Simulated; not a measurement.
Program: an electronic-structure code. Geometries: PBE0-D4/def2-TZVP. ΔE: electronic, gas phase. CBS: MP2 limit from def2 TZ/QZ plus the TZ coupled-cluster correction, frozen cores. This one scheme is used for every species. DFT in def2-TZVPP. For Ge outer-core shells are correlated without core-valence functions, which leaves a few kJ/mol of doubt a bond. Scalar relativity is left out up to krypton. One conformer a species, not always the lowest.

`FB[CH2][GeH3]` + `[SiH3]N[SiH3]` → `FBN([SiH3])[SiH3]` + `[CH3][GeH3]`  (ligand exchange at a B–C bond)

| level | ΔE (kJ/mol) |
| --- | --- |
| revPBE | -93.3 |
| MP2/def2-TZVPP | -103.9 |

(1) What does CCSD(T)/CBS give? (Estimate.)

(2) What do rigid-rotor, harmonic-oscillator terms from PBE0-D4/def2-TZVP frequencies (298.15 K, 1 bar) make of the CCSD(T)/CBS value? (Best estimate.)

Largest T1 diagnostic among the species: 0.012.

## Answers

(1) The calculation gave: -101.7 kJ/mol. The listed levels differ from it by 8.4, -2.2 kJ/mol.

(2) The program gave: ΔZPE = +2.4 kJ/mol, ΔH = -100.4 kJ/mol, ΔS = -40 J/(mol·K), ΔG = -88.4 kJ/mol. Modes under 50 cm⁻¹ make the entropy rough.

The D4 term adds −3.9 kJ/mol with B3LYP and −2.1 kJ/mol with PBE0; it sums over pairs of atoms, weighted by their polarisabilities, and B3LYP, whose exchange is more repulsive, gets the larger term. From BLYP to BHLYP (50 % exact exchange), in def2-TZVPP and without D4, ΔE moves by −3.7 kJ/mol. Leaving LDA and LC-ωPBE aside and taking each functional with its dispersion term where it has one, the values, not all of them listed here, spread over 5.5 kJ/mol, from BHLYP-D4 to PBE-D4. LDA lies −7.0 kJ/mol from PBE without D4.

B3LYP here is the variant with VWN-RPA as its local correlation; programs differ in this.

CCSD(T)/CBS has its own doubt, a few kJ/mol and more with outer-core shells, so smaller differences from it don't rank the levels.

Wall times of runs on species here (8 to 12 atoms): PBE-D4/def2-TZVPP single point (4 runs), 2.6 to 3.6 s each; PBE0-D4/def2-TZVPP single point (4 runs), 2.8 to 4.3 s each; PBE0-D4/def2-TZVP relaxation (4 runs), 9.5 to 63 s each; PBE0-D4/def2-TZVP vibrational analysis (4 runs), 84 s to 2.8 min each. They ran on 2 to 4 threads of virtual AMD Turin (where recorded). Some hosts were shared with other jobs. The program was a development build.
